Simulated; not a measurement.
All-electron atom: Pm4+ in [Xe] 4f3 (the NIST ground configuration).

All-electron calculation, Dirac Kohn-Sham, PBE, spin-unpolarised, spherical densities, finite nucleus; open shells fill j = l - 1/2 first; Fermi nuclear charge, rms radius 4.962 fm. Program: a radial shooting solver on a logarithmic mesh with Libxc functionals.

Energy parts (hartree):
total: -10023.5932
kinetic: 10838.3809
electron-nucleus: -24418.4498
Hartree: 3784.3639
exchange-correlation: -227.8881

Orbitals (lengths in bohr, moments of r in powers of bohr; r(max) is where P^2 peaks):
| orbital | occ. | eigenvalue (hartree) | <r^4> | <r> | r(max) | <r^2> | small-component weight |
|---|---|---|---|---|---|---|---|
| 1s1/2 | 2 | -1654.642 | 1.418e-06 | 0.02318 | 0.01479 | 0.0007318 | 5.13e-02 |
| 2s1/2 | 2 | -270.5120 | 0.0002289 | 0.09846 | 0.08396 | 0.01150 | 1.12e-02 |
| 2p1/2 | 2 | -256.2712 | 0.0001428 | 0.08245 | 0.06371 | 0.008392 | 1.13e-02 |
| 2p3/2 | 4 | -235.6875 | 0.0001826 | 0.08897 | 0.06925 | 0.009639 | 1.05e-02 |
| 3s1/2 | 2 | -60.54854 | 0.009090 | 0.2602 | 0.2389 | 0.07747 | 3.50e-03 |
| 3p1/2 | 2 | -54.44202 | 0.008358 | 0.2498 | 0.2258 | 0.07257 | 3.44e-03 |
| 3p3/2 | 4 | -50.30431 | 0.01005 | 0.2624 | 0.2377 | 0.07985 | 3.24e-03 |
| 3d3/2 | 4 | -39.68729 | 0.007471 | 0.2340 | 0.1899 | 0.06451 | 3.11e-03 |
| 3d5/2 | 6 | -38.79119 | 0.007911 | 0.2379 | 0.1933 | 0.06656 | 3.05e-03 |
| 4s1/2 | 2 | -13.57196 | 0.2250 | 0.5907 | 0.5516 | 0.3937 | 1.11e-03 |
| 4p1/2 | 2 | -11.24236 | 0.2586 | 0.6051 | 0.5579 | 0.4165 | 1.04e-03 |
| 4p3/2 | 4 | -10.32805 | 0.3091 | 0.6329 | 0.5829 | 0.4554 | 9.66e-04 |
| 4d3/2 | 4 | -6.48842 | 0.4480 | 0.6744 | 0.5953 | 0.5269 | 8.14e-04 |
| 4d5/2 | 6 | -6.32387 | 0.4740 | 0.6841 | 0.6034 | 0.5420 | 7.95e-04 |
| 4f5/2 | 3 | -1.87643 | 2.013 | 0.8693 | 0.6128 | 0.9448 | 4.81e-04 |
| 4f7/2 | 0 | -1.85499 | 2.084 | 0.8766 | 0.6170 | 0.9611 | 4.75e-04 |
| 5s1/2 | 2 | -3.12157 | 6.352 | 1.371 | 1.256 | 2.102 | 2.61e-04 |
| 5p1/2 | 2 | -2.44473 | 9.461 | 1.503 | 1.356 | 2.537 | 2.18e-04 |
| 5p3/2 | 4 | -2.29611 | 11.29 | 1.572 | 1.418 | 2.775 | 2.01e-04 |

The highest occupied level is 4f5/2 at -51.060 eV. The electron density at the nucleus is 4.927e+05 e/bohr^3. The density falls to 0.001 e/bohr^3 at r = 3.19 bohr. Summed over all electrons, <r^2> = 33.37 bohr^2, which gives a Langevin (diamagnetic) susceptibility term of -26.4 x 10^-6 cm^3/mol.

Time and hardware: the calculation behind this took 0.15 s (wall time) on one thread (processor not recorded).
